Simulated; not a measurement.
The numbers below are computed, except where a source is named.
Coulomb parameter of the 5f shell of the fermium ion Fm3+ in the model configuration [Rn] 5f9 7p2, as a second difference U = [E(n + 0.5) + E(n - 0.5) - 2 E(n)] / (0.5)^2 with all orbitals relaxed. "Bare": the charge of the atom changes with n. "Screened": the 7p shell takes up the change at fixed total charge, which measures U(5f,5f) + U(7p,7p) - 2 U(5f,7p). Code: a radial shooting solver on a logarithmic mesh with Libxc functionals. Model: Dirac Kohn-Sham, PBE, spin-unpolarised, spherical densities, finite nucleus; open shells are shared between the two j in proportion to 2j + 1; Fermi nuclear charge, rms radius 5.89 fm (estimated from 0.836 A^(1/3) + 0.57 fm).

case              configuration  E - E(n) (eV)
start              [Rn] 5f9 7p2          0.000
bare +0.5        [Rn] 5f9.5 7p2        -23.655
bare -0.5        [Rn] 5f8.5 7p2         27.876
screened +0.5  [Rn] 5f9.5 7p1.5        -13.940
screened -0.5  [Rn] 5f8.5 7p2.5         15.647

U(bare) = 16.881 eV, U(screened by 7p) = 6.826 eV.

Timing: 5 timed runs behind this took 0.42 to 0.44 s of wall time each (median 0.42 s), on one thread (processor not recorded).
